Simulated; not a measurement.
Species: He+. Configuration: 1s0.5 2p0.5 (fractional occupations, a model configuration). All-electron calculation, non-relativistic Kohn-Sham, RPBE, spin-polarised, spherical densities, point nucleus; open shells are filled with parallel spins first. Program: a radial shooting solver on a logarithmic mesh with Libxc functionals.

Normalised radial functions P(r) = r R(r), r in bohr:

r	1s up	2s up	2p up
0.03677	0.2049	0.0615	0.0013
0.04047	0.2239	0.0671	0.0015
0.04455	0.2444	0.0733	0.0019
0.04904	0.2665	0.0799	0.0022
0.05441	0.2925	0.0877	0.0027
0.0599	0.3184	0.0954	0.0033
0.06593	0.3461	0.1037	0.0040
0.07258	0.3759	0.1125	0.0048
0.07989	0.4076	0.1219	0.0058
0.08794	0.4413	0.1319	0.0069
0.0968	0.4769	0.1424	0.0083
0.1066	0.5145	0.1535	0.0100
0.1173	0.5540	0.1650	0.0120
0.1291	0.5951	0.1770	0.0143
0.1421	0.6377	0.1893	0.0171
0.1564	0.6814	0.2018	0.0204
0.1722	0.7260	0.2143	0.0243
0.1895	0.7709	0.2267	0.0290
0.2086	0.8156	0.2387	0.0344
0.2297	0.8594	0.2500	0.0408
0.2548	0.9049	0.2611	0.0490
0.2805	0.9441	0.2698	0.0578
0.3088	0.9797	0.2767	0.0680
0.3399	1.0105	0.2811	0.0797
0.3741	1.0354	0.2824	0.0933
0.4118	1.0532	0.2802	0.1087
0.4533	1.0627	0.2737	0.1262
0.499	1.0628	0.2622	0.1459
0.5493	1.0526	0.2451	0.1679
0.6046	1.0314	0.2219	0.1923
0.6656	0.9989	0.1920	0.2190
0.7326	0.9550	0.1550	0.2480
0.8064	0.9003	0.1109	0.2792
0.8877	0.8358	0.0598	0.3121
0.9771	0.7630	0.0020	0.3464
1.076	0.6839	-0.0617	0.3816
1.193	0.5939	-0.1359	0.4198
1.314	0.5094	-0.2075	0.4541
1.446	0.4265	-0.2801	0.4865
1.592	0.3479	-0.3513	0.5159
1.752	0.2758	-0.4186	0.5411
1.929	0.2121	-0.4794	0.5610
2.123	0.1577	-0.5303	0.5739
2.337	0.1131	-0.5681	0.5777
2.572	0.0777	-0.5895	0.5707
2.832	0.0510	-0.5924	0.5516
3.117	0.0318	-0.5763	0.5206
3.431	0.0187	-0.5426	0.4789
3.777	0.0103	-0.4945	0.4293
4.157	0.0053	-0.4363	0.3746
4.576	0.0026	-0.3726	0.3181
5.037	0.0011	-0.3075	0.2623
5.589	0.0004	-0.2386	0.2045
6.153	0.0002	-0.1794	0.1551
6.773	0.0001	-0.1276	0.1117
7.455	0.0000	-0.0855	0.0761
8.206	0.0000	-0.0537	0.0488
9.033	0.0000	-0.0315	0.0294
9.943	0.0000	-0.0172	0.0165
10.95	0.0000	-0.0086	0.0086

1s up: eigenvalue -49.804 eV, 0 radial nodes, <r> = 0.720 bohr, 90 % of the charge inside 1.28 bohr. 2s up (empty): eigenvalue -8.994 eV, 1 radial node at r = 0.980 bohr, <r> = 3.24 bohr, 90 % of the charge inside 4.97 bohr. 2p up: eigenvalue -8.142 eV, 0 radial nodes, <r> = 2.88 bohr, 90 % of the charge inside 4.67 bohr.

Run time: the run behind this took 0.05 s on one thread of Arm Neoverse V2. The host was shared, so the time is rough.
